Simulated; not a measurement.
The first iterations of a band of C$_{5}$H$_{12}$Si (18 atoms, charge 0, multiplicity 1).

Theory: RKS revPBE-D4/STO-3G.

```json
{
  "movable images": "9",
  "climbing image": "yes",
  "spring": "0.5 eV/Å²",
  "optimiser": "quadratic models (default)",
  "start path": "through a guess of the saddle point",
  "force threshold": "0.05 eV/Å",
  "iteration limit": "31",
  "end points": "relaxed"
}
```

First end point:

```xyz
18
Properties=species:S:1:pos:R:3
C 0.489 -2.120 -0.696
C 1.083 -1.178 0.061
C 0.992 0.343 -0.134
C 0.483 0.755 -1.551
Si -0.113 1.079 1.239
C -1.854 0.380 1.101
H -0.121 -1.870 -1.579
H 0.589 -3.193 -0.462
H 1.679 -1.494 0.942
H 2.015 0.761 0.005
H 0.522 1.857 -1.671
H -0.563 0.431 -1.714
H 1.110 0.298 -2.343
H 0.459 0.743 2.539
H -0.139 2.531 1.104
H -2.490 0.709 1.943
H -2.343 0.704 0.165
H -1.834 -0.724 1.103
```

Last end point:

```xyz
18
Properties=species:S:1:pos:R:3
C 0.501 -2.145 -0.602
C 1.089 -1.171 0.120
C 0.994 0.340 -0.134
C 0.499 0.697 -1.571
Si -0.129 1.121 1.199
C -1.870 0.423 1.053
H -0.106 -1.933 -1.498
H 0.605 -3.207 -0.326
H 1.680 -1.452 1.015
H 2.014 0.767 -0.001
H 0.529 1.793 -1.730
H -0.542 0.357 -1.734
H 1.139 0.217 -2.339
H 0.421 0.822 2.516
H -0.148 2.568 1.021
H -1.851 -0.682 1.074
H -2.514 0.766 1.883
H -2.348 0.732 0.107
```

| iteration | highest image above the first end (eV) | largest band force component (eV/Å) |
| --- | --- | --- |
| 1 | 84.331 | 301.019 |
| 2 | 37.610 | 114.370 |
| 3 | 17.830 | 50.782 |
| 4 | 8.895 | 19.698 |

Question: Does the band converge within its limit, and where does its top end?

Answer: The forces met the threshold. It ended after 13 iterations with the highest image 0.041 eV above the first end. The profile has 2 maxima (images 3, 8) with wells between them (image 5): this band takes more than one step, which may be the mechanism or a detour left from its start path. Another band between the same ends (9 images) ends at a top of the same energy, where a vibrational analysis finds 1 clearly imaginary mode. Limits of this set-up: minimal basis.

Run time: 14 min on 1 thread of Arm Neoverse N1, on a shared host, peak memory 0.11 GiB.
